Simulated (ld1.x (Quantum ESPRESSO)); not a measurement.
**Pseudopotential generation for Cm (Z = 96): TM, PBE, scalar-relativistic.**

The input file (ld1.x (Quantum ESPRESSO) 7.5):

```
&input
   title='Cm', zed=96., rel=1, dft='PBE', iswitch=3,
   config='[Rn] 5f7 6d1 7s0.5 7p0',
   nld=4, rlderiv=3.70, eminld=-7.0, emaxld=5.0, deld=0.02
 /
 &inputp
   pseudotype=2, tm=.true., lloc=0,
   nlcc=.true., rcore=0.85,
   file_pseudopw='Cm.UPF', file_wfcaegen='ae.wfc', file_wfcncgen='nc.wfc', file_beta='beta', file_chi='chi'
 /
4
6P  2  1   6.00   0.00  2.25  2.25  0.0
6D  3  2   1.00   0.00  3.40  3.40  0.0
5F  4  3   7.00   0.00  1.50  1.50  0.0
6S  1  0   2.00   0.00  2.05  2.05  0.0
 &test
   configts(1)='5f7 6s2 6p6 6d1 7s0.5 7p0'
 /
```

Command:

```bash
ld1.x < Cm.in > Cm.out
```

Resulting log (shortened: banner, matrices, multipoles, cross overlaps and the repeated all-electron block are left out):

```
Program LD1 v.7.5
     --------------------------- All-electron run ----------------------------

     Cm
     scalar relativistic calculation

     atomic number is 96.00
     dft =PBE   lsd =0 sic =0 latt =0  beta=0.20 tr2=1.0E-14
     Exchange-correlation= PBE
                           (   1   4   3   4   0   0   0)
     mesh =1295 r(mesh) = 100.54967 a.u. xmin = -7.00 dx = 0.01250
     1 Ry =  13.60569312 eV, c = 137.03599908

     n l     nl                  e(Ry)          e(Ha)          e(eV)
     1 0     1S 1( 2.00)     -9481.0271     -4740.5135   -128995.9447
     2 0     2S 1( 2.00)     -1802.9302      -901.4651    -24530.1156
     2 1     2P 1( 6.00)     -1472.5122      -736.2561    -20034.5489
     3 0     3S 1( 2.00)      -462.1755      -231.0877     -6288.2180
     3 1     3P 1( 6.00)      -371.4723      -185.7362     -5054.1385
     4 0     4S 1( 2.00)      -121.4477       -60.7239     -1652.3804
     4 1     4P 1( 6.00)       -91.9012       -45.9506     -1250.3796
     3 2     3D 1(10.00)      -298.4028      -149.2014     -4059.9769
     5 0     5S 1( 2.00)       -28.2496       -14.1248      -384.3557
     5 1     5P 1( 6.00)       -18.9278        -9.4639      -257.5263
     4 2     4D 1(10.00)       -64.1105       -32.0552      -872.2673
     6 0     6S 1( 2.00)        -4.8593        -2.4296       -66.1138
     5 2     5D 1(10.00)        -9.6341        -4.8171      -131.0787
     4 3     4F 1(14.00)       -35.3048       -17.6524      -480.3469
     6 1     6P 1( 6.00)        -2.6447        -1.3224       -35.9830
     5 3     5F 1( 7.00)        -1.2365        -0.6182       -16.8231
     6 2     6D 1( 1.00)        -0.8144        -0.4072       -11.0809
     7 0     7S 1( 0.50)        -0.9418        -0.4709       -12.8132
     7 1     7P 1( 0.00)        -0.5829        -0.2915        -7.9311

     final scf error:  9.9E-15 reached in  33 iterations

     Etot =  -62450.376279 Ry,  -31225.188139 Ha, -849680.655064 eV

     Ekin =   75030.693068 Ry,   37515.346534 Ha, 1020844.584690 eV
     Encl = -159455.424281 Ry,  -79727.712141 Ha,-2169501.569569 eV
     Eh   =   22993.881983 Ry,   11496.940991 Ha,  312847.701963 eV
     Exc  =   -1019.527048 Ry,    -509.763524 Ha,  -13871.372148 eV

     normalization and overlap integrals

     s(1S/1S) =  1.000000  <r> =   0.0128  <r2> =    0.0002  r(max) =   0.0075
     s(2S/2S) =  1.000000  <r> =   0.0536  <r2> =    0.0034  r(max) =   0.0450
     s(2P/2P) =  1.000000  <r> =   0.0506  <r2> =    0.0031  r(max) =   0.0392
     s(3S/3S) =  1.000000  <r> =   0.1385  <r2> =    0.0220  r(max) =   0.1285
     s(3P/3P) =  1.000000  <r> =   0.1439  <r2> =    0.0240  r(max) =   0.1318
     s(4S/4S) =  1.000000  <r> =   0.2986  <r2> =    0.1006  r(max) =   0.2860
     s(4P/4P) =  1.000000  <r> =   0.3237  <r2> =    0.1189  r(max) =   0.3082
     s(3D/3D) =  1.000000  <r> =   0.1312  <r2> =    0.0201  r(max) =   0.1079
     s(5S/5S) =  1.000000  <r> =   0.6128  <r2> =    0.4196  r(max) =   0.5831
     s(5P/5P) =  1.000000  <r> =   0.6923  <r2> =    0.5377  r(max) =   0.6526
     s(4D/4D) =  1.000000  <r> =   0.3351  <r2> =    0.1291  r(max) =   0.3082
     s(6S/6S) =  1.000000  <r> =   1.3432  <r2> =    2.0154  r(max) =   1.2345
     s(5D/5D) =  1.000000  <r> =   0.8044  <r2> =    0.7344  r(max) =   0.7303
     s(4F/4F) =  1.000000  <r> =   0.3275  <r2> =    0.1250  r(max) =   0.2653
     s(6P/6P) =  1.000000  <r> =   1.6746  <r2> =    3.1554  r(max) =   1.4891
     s(5F/5F) =  1.000000  <r> =   1.2207  <r2> =    1.8278  r(max) =   0.9145
     s(6D/6D) =  1.000000  <r> =   2.7059  <r2> =    8.5060  r(max) =   2.1666
     s(7S/7S) =  1.000000  <r> =   3.4253  <r2> =   13.1104  r(max) =   3.0363
     s(7P/7P) =  1.000000  <r> =   4.5601  <r2> =   23.2084  r(max) =   4.0477

     ------------------------ End of All-electron run ------------------------

     --------------------- Generating NC pseudopotential ---------------------

      Generating local pot.: lloc=0, matching radius rcloc =   2.0500

      Computing core charge for nlcc:

       r > 0.86 : true rho core
       r < 0.86 : rho core = a sin(br)/r    a=  50.60  b=   2.97

      Integrated core pseudo-charge :  21.27

      Wfc   6P  rcut= 2.249  Using Troullier-Martins method

      Wfc   6D  rcut= 3.441  Using Troullier-Martins method

      Wfc   5F  rcut= 1.508  Using Troullier-Martins method

     ------------------- End of pseudopotential generation -------------------

     Computing logarithmic derivative in   3.68556
     Computing logarithmic derivative in   3.68556
     Computing the partial wave expansion
       no projector for channel:   0
     R is outside the sphere for l=    1 j= 0.00
     R is outside the sphere for l=    2 j= 0.00
     R is outside the sphere for l=    3 j= 0.00

     ---------------------- Testing the pseudopotential ----------------------

     Cm
     scalar relativistic calculation

     atomic number is 96.00   valence charge is 18.00
     dft =PBE   lsd =0 sic =0 latt =0  beta=0.20 tr2=1.0E-14
     mesh =1295 r(mesh) = 100.54967 xmin = -7.00 dx = 0.01250

     n l     nl             e AE (Ry)        e PS (Ry)    De AE-PS (Ry)
     4 3     5F   1( 7.00)       -1.23648       -1.23647       -0.00001
     1 0     6S   1( 2.00)       -4.85927       -4.85927       -0.00000
     2 1     6P   1( 6.00)       -2.64470       -2.64471        0.00000
     3 2     6D   1( 1.00)       -0.81443       -0.81443        0.00000
     2 0     7S   1( 0.50)       -0.94176       -1.05676        0.11501  !
     3 1     7P   1( 0.00)       -0.58293       -0.59296        0.01003  !

     eps = 8.2E-15  iter = 15

     Etot =  -62450.376279 Ry,  -31225.188139 Ha, -849680.655064 eV
     Etotps =  -247.824977 Ry,    -123.912488 Ha,   -3371.830584 eV

     Ekin =     120.817741 Ry,      60.408871 Ha,    1643.809113 eV
     Encl =    -381.474734 Ry,    -190.737367 Ha,   -5190.228170 eV
     Ehrt =     161.512381 Ry,      80.756191 Ha,    2197.487897 eV
     Ecxc =     -82.204806 Ry,     -41.102403 Ha,   -1118.453358 eV
     (Ecc =     -54.450590 Ry,     -27.225295 Ha,    -740.838021 eV)
     Epseu=     -66.475560 Ry,     -33.237780 Ha,    -904.446066 eV

     ---------------------- End of pseudopotential test ----------------------
```

The potential misses its own reference levels by up to 1.6 eV, so it is not fit for use. ld1.x takes every shell without a wave as core, so the model core holds the 7s electrons as well and exchange and correlation see them twice. This cancels in the reference configuration, but the file is broken for other ones, and its errors say nothing about a proper core correction.

Generation and configuration tests took about 2.8 s on one core of a shared server CPU.

Transferability test of the new file with ld1.x, input:

```
&input
   title='Cm', zed=96., rel=1, dft='PBE', iswitch=2,
   config='[Rn] 5f7 6d1 7s0.5 7p0'
 /
 &test
   file_pseudo='Cm.UPF', nconf=8,
   configts(1)='5f7 6s2 6p6 6d1 7s0.5 7p0',
   configts(2)='5f7 6s2 6p6 6d1 7s2 7p0',
   configts(3)='5f7 6s2 6p6 6d1 7s1 7p0',
   configts(4)='5f7 6s2 6p6 6d1 7s0 7p0',
   configts(5)='5f7 6s2 6p6 6d1 7s0 7p2',
   configts(6)='5f7 6s2 6p6 6d1 7s0 7p1',
   configts(7)='5f6 6s2 6p6 6d2 7s1 7p0',
   configts(8)='5f6 6s2 6p6 6d2 7s2 7p0'
 /
```

```bash
ld1.x < Cm.test.in > Cm.test.out
```

Pseudopotential blocks of its output, shortened (energy terms left out):

```
     ---------------------- Testing the pseudopotential ----------------------

     n l     nl             e AE (Ry)        e PS (Ry)    De AE-PS (Ry)
     4 3     5F   1( 7.00)       -1.23648       -1.23647       -0.00001
     1 0     6S   1( 2.00)       -4.85927       -4.85927       -0.00000
     2 1     6P   1( 6.00)       -2.64470       -2.64471        0.00000
     3 2     6D   1( 1.00)       -0.81443       -0.81443        0.00000
     2 0     7S   1( 0.50)       -0.94176       -1.05676        0.11501  !
     3 1     7P   1( 0.00)       -0.58293       -0.59296        0.01003  !

     eps = 8.7E-15  iter = 15

     Etot =  -62450.376279 Ry,  -31225.188139 Ha, -849680.655065 eV
     Etotps =  -247.824977 Ry,    -123.912488 Ha,   -3371.830582 eV

     ---------------------- End of pseudopotential test ----------------------

          ---------------------- Testing the pseudopotential ----------------------

     n l     nl             e AE (Ry)        e PS (Ry)    De AE-PS (Ry)
     4 3     5F   1( 7.00)       -0.49976       -0.42619       -0.07357  !
     1 0     6S   1( 2.00)       -4.11977       -4.04882       -0.07094  !
     2 1     6P   1( 6.00)       -1.90726       -1.84665       -0.06062  !
     3 2     6D   1( 1.00)       -0.14747       -0.10895       -0.03852  !
     2 0     7S   1( 2.00)       -0.33269       -0.37694        0.04425  !
     3 1     7P   1( 0.00)       -0.08176       -0.06597       -0.01580  !

     eps = 3.6E-15  iter = 20

     Etot =  -62451.317564 Ry,  -31225.658782 Ha, -849693.461907 eV
     Etotps =  -248.880769 Ry,    -124.440385 Ha,   -3386.195368 eV
     dEtot_ae =      -0.941286 Ry
     dEtot_ps =      -1.055792 Ry,   Delta E=       0.114507 Ry

     ---------------------- End of pseudopotential test ----------------------

          ---------------------- Testing the pseudopotential ----------------------

     n l     nl             e AE (Ry)        e PS (Ry)    De AE-PS (Ry)
     4 3     5F   1( 7.00)       -0.97118       -0.94144       -0.02974  !
     1 0     6S   1( 2.00)       -4.59271       -4.56416       -0.02855  !
     2 1     6P   1( 6.00)       -2.37968       -2.35547       -0.02420  !
     3 2     6D   1( 1.00)       -0.57550       -0.55891       -0.01659  !
     2 0     7S   1( 1.00)       -0.72665       -0.81348        0.08683  !
     3 1     7P   1( 0.00)       -0.40269       -0.39959       -0.00310

     eps = 8.0E-15  iter = 17

     Etot =  -62450.792676 Ry,  -31225.396338 Ha, -849686.320443 eV
     Etotps =  -248.291923 Ry,    -124.145962 Ha,   -3378.183715 eV
     dEtot_ae =      -0.416398 Ry
     dEtot_ps =      -0.466947 Ry,   Delta E=       0.050549 Ry

     ---------------------- End of pseudopotential test ----------------------

          ---------------------- Testing the pseudopotential ----------------------

     n l     nl             e AE (Ry)        e PS (Ry)    De AE-PS (Ry)
     4 3     5F   1( 7.00)       -1.51824       -1.55280        0.03456  !
     1 0     6S   1( 2.00)       -5.14254       -5.17545        0.03290  !
     2 1     6P   1( 6.00)       -2.92535       -2.95286        0.02752  !
     3 2     6D   1( 1.00)       -1.06752       -1.08653        0.01900  !
     2 0     7S   1( 0.00)       -1.16813       -1.31452        0.14639  !
     3 1     7P   1( 0.00)       -0.77348       -0.80053        0.02705  !

     eps = 8.1E-15  iter = 16

     Etot =  -62449.849555 Ry,  -31224.924777 Ha, -849673.488621 eV
     Etotps =  -247.232764 Ry,    -123.616382 Ha,   -3363.773121 eV
     dEtot_ae =       0.526724 Ry
     dEtot_ps =       0.592212 Ry,   Delta E=      -0.065489 Ry

     ---------------------- End of pseudopotential test ----------------------

          ---------------------- Testing the pseudopotential ----------------------

     n l     nl             e AE (Ry)        e PS (Ry)    De AE-PS (Ry)
     4 3     5F   1( 7.00)       -0.72047       -0.72860        0.00814  !
     1 0     6S   1( 2.00)       -4.34428       -4.35132        0.00704  !
     2 1     6P   1( 6.00)       -2.12867       -2.13196        0.00329
     3 2     6D   1( 1.00)       -0.31228       -0.31051       -0.00177
     2 0     7S   1( 0.00)       -0.46252       -0.56043        0.09791  !
     3 1     7P   1( 2.00)       -0.17553       -0.17352       -0.00201

     eps = 9.8E-15  iter = 20

     Etot =  -62450.778151 Ry,  -31225.389076 Ha, -849686.122817 eV
     Etotps =  -248.180529 Ry,    -124.090264 Ha,   -3376.668114 eV
     dEtot_ae =      -0.401872 Ry
     dEtot_ps =      -0.355552 Ry,   Delta E=      -0.046320 Ry

     ---------------------- End of pseudopotential test ----------------------

          ---------------------- Testing the pseudopotential ----------------------

     n l     nl             e AE (Ry)        e PS (Ry)    De AE-PS (Ry)
     4 3     5F   1( 7.00)       -1.08260       -1.10071        0.01811  !
     1 0     6S   1( 2.00)       -4.70634       -4.72323        0.01690  !
     2 1     6P   1( 6.00)       -2.49070       -2.50328        0.01258  !
     3 2     6D   1( 1.00)       -0.66032       -0.66655        0.00624  !
     2 0     7S   1( 0.00)       -0.79360       -0.91009        0.11649  !
     3 1     7P   1( 1.00)       -0.45970       -0.46764        0.00795  !

     eps = 3.9E-15  iter = 16

     Etot =  -62450.463695 Ry,  -31225.231848 Ha, -849681.844425 eV
     Etotps =  -247.863778 Ry,    -123.931889 Ha,   -3372.358505 eV
     dEtot_ae =      -0.087416 Ry
     dEtot_ps =      -0.038802 Ry,   Delta E=      -0.048615 Ry

     ---------------------- End of pseudopotential test ----------------------

          ---------------------- Testing the pseudopotential ----------------------

     n l     nl             e AE (Ry)        e PS (Ry)    De AE-PS (Ry)
     4 3     5F   1( 6.00)       -1.26017       -1.21573       -0.04443  !
     1 0     6S   1( 2.00)       -4.84165       -4.80853       -0.03313  !
     2 1     6P   1( 6.00)       -2.56644       -2.53190       -0.03454  !
     3 2     6D   1( 2.00)       -0.65856       -0.63270       -0.02587  !
     2 0     7S   1( 1.00)       -0.77231       -0.88749        0.11518  !
     3 1     7P   1( 0.00)       -0.42345       -0.42224       -0.00121

     eps = 4.8E-15  iter = 16

     Etot =  -62450.291133 Ry,  -31225.145566 Ha, -849679.496592 eV
     Etotps =  -247.810469 Ry,    -123.905234 Ha,   -3371.633188 eV
     dEtot_ae =       0.085146 Ry
     dEtot_ps =       0.014508 Ry,   Delta E=       0.070638 Ry

     ---------------------- End of pseudopotential test ----------------------

          ---------------------- Testing the pseudopotential ----------------------

     n l     nl             e AE (Ry)        e PS (Ry)    De AE-PS (Ry)
     4 3     5F   1( 6.00)       -0.77859       -0.68094       -0.09765  !
     1 0     6S   1( 2.00)       -4.35952       -4.27607       -0.08346  !
     2 1     6P   1( 6.00)       -2.08442       -2.00832       -0.07610  !
     3 2     6D   1( 2.00)       -0.21128       -0.16079       -0.05049  !
     2 0     7S   1( 2.00)       -0.36343       -0.42996        0.06653  !
     3 1     7P   1( 0.00)       -0.08724       -0.07159       -0.01565  !

     eps = 4.2E-15  iter = 18

     Etot =  -62450.854585 Ry,  -31225.427292 Ha, -849687.162748 eV
     Etotps =  -248.462999 Ry,    -124.231499 Ha,   -3380.511316 eV
     dEtot_ae =      -0.478306 Ry
     dEtot_ps =      -0.638022 Ry,   Delta E=       0.159716 Ry

     ---------------------- End of pseudopotential test ----------------------
```
